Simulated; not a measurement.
Program: an electronic-structure code. Geometries: PBE0-D4/def2-TZVP. ΔE: electronic, gas phase. CBS: MP2 limit from def2 TZ/QZ plus the TZ coupled-cluster correction, frozen cores. This one scheme is used for every species. DFT in def2-TZVPP. B3LYP here is the variant with VWN-RPA as its local correlation; programs differ in this. One conformer a species, not always the lowest.

Reaction (formal exchange of groups at a B–O bond): `COB(F)[SiH2]F` + CH₃NH₂ → `CB(F)[SiH2]F` + `CON`

```csv
level,ΔE (kcal/mol),difference from CCSD(T)/CBS
PBE-D4,61.8,-4.2
r2SCAN-D4,64.2,-1.8
PBE0-D4,63.9,-2.1
B3LYP-D4,64.6,-1.4
ωB97X-V,63.6,-2.4
ωB97M-V,64.6,-1.4
B2PLYP,65.8,-0.2
PBE,61.4,-4.6
r2SCAN,64.1,-1.9
PBE0,63.6,-2.4
B3LYP,64.1,-1.9
HF/def2-TZVPP,68.2,2.2
MP2/def2-TZVPP,68.1,2.1
SCS-MP2/def2-TZVPP,67.0,1.0
CCSD/def2-TZVPP,66.1,0.1
CCSD(T)/def2-TZVPP,65.7,-0.3
HF/def2-QZVPP,68.5,2.5
MP2/def2-QZVPP,68.4,2.4
SCS-MP2/def2-QZVPP,67.4,1.4
HF/CBS(def2),68.6,2.6
MP2/CBS(def2),68.4,2.4
CCSD/CBS(def2),66.4,0.4
CCSD(T)/CBS,66.0,0
```

Largest T1 diagnostic among the species: 0.013.

From PBE to PBE0 (25 % exact exchange), in def2-TZVPP and without D4, ΔE moves by +2.2 kcal/mol.

CCSD(T)/CBS has its own doubt, a few kJ/mol and more with outer-core shells, so smaller differences from it don't rank the levels.

Wall-clock times of runs on species here (7 to 11 atoms): PBE-D4/def2-TZVPP single point (4 runs), 1.1 to 3 s each on 2 to 4 threads; PBE0-D4/def2-TZVP vibrational analysis (2 runs), 25 to 54 s each on 2 threads. They ran on various AMD EPYC, Arm Neoverse and Intel Xeon processors (where recorded). Some hosts were shared, and the program was a development build.
